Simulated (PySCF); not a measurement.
C₈H₂₄HfN₄, SMILES C[N](C)[Hf]([N](C)C)([N](C)C)[N](C)C at its GFN2-xTB optimised geometry (Å):

```
37

Hf    -0.5312    -0.2967     0.0000
N     -1.4382     1.4816     0.0000
C     -1.3439     2.1578    -1.2755
C     -0.8848     2.3098     1.0485
H     -1.9862     3.0529    -1.2909
H     -0.3140     2.4984    -1.4998
H     -1.6730     1.4859    -2.0719
H      0.1389     2.6662     0.8109
H     -1.5007     3.2100     1.2065
H     -0.8573     1.7452     1.9863
N     -1.0758    -1.1857    -1.7024
C     -2.4900    -1.4857    -1.6643
C     -0.3157    -2.3860    -1.9751
H     -2.8570    -1.7831    -2.6601
H     -2.7267    -2.3247    -0.9777
H     -3.0454    -0.5971    -1.3464
H     -0.5589    -3.2100    -1.2758
H     -0.5247    -2.7577    -2.9910
H      0.7526    -2.1678    -1.9029
N     -1.0756    -1.1862     1.7022
C     -0.7002    -2.5823     1.6634
C     -2.4904    -1.0548     1.9742
H     -0.7989    -3.0451     2.6588
H     -1.3397    -3.1740     0.9760
H      0.3439    -2.6730     1.3459
H     -3.1135    -1.6449     1.2737
H     -2.7272    -1.4115     2.9895
H     -2.7814    -0.0039     1.9035
N      1.4650    -0.2967     0.0000
C      2.0245     0.0950     1.2754
C      1.9516     0.5718    -1.0490
H      3.1135    -0.0713     1.2912
H      1.8607     1.1675     1.4988
H      1.5748    -0.5026     2.0721
H      1.8040     1.6459    -0.8122
H      3.0334     0.4318    -1.2068
H      1.4361     0.3392    -1.9867
```

Level of theory: PBE0/def2-SVP, def2 effective core potentials past Kr in PySCF 2.14.0. The core electrons that the potentials of Hf replace are not part of the density. Cells within 0.4 Å of a nucleus heavier than hydrogen are left out (blank, or x).

Map of the HOMO amplitude (bohr^(-3/2)) on the plane z = 1.5 Å; orbital energy -5.76 eV, overall sign arbitrary:

```
|3333333333333333333333333333333|
|3333333333333333333333333333333|
|3333333333333333333333333333333|
|3333333332222333333333333333333|
|3333333322222233333333333333333|
|3333333322212233333333333333333|
|3333333322101233433333333333333|
|3333333322101234443333333333333|
|3333333332211344444333333333333|
|3333333333322344444444333333333|
|3333333333333333344444433333333|
|3333333333333333334555433333333|
|3333333333333333334575433233333|
|3333333333333333333554322223333|
|333333333333333323345x111222333|
|33333333333333322234xx000122333|
|3333322223343322223332100122333|
|3333222123455322223333222222333|
|333222111359x422223333322223333|
|333221001359x522233333333333333|
|3332210123466433333333333333333|
|3332221223344333333333333333333|
|3333222222332xx3333333333333333|
|3333222222221x23333333333333333|
|3333332222211223333333333333333|
|3333333322222233333333333333333|
|3333333332222233333333333333333|
|3333333333323333333333333333333|
|3333333333333333333333333333333|
|3333333333333333333333333333333|
|3333333333333333333333333333333|
```
Scale: ten equal steps from -0.053 (start of '0') to 0.108 (end of '9'), in the order '0123456789'; x runs from -5.50 to 5.50, y from -5.50 (bottom) to 5.50 (top).
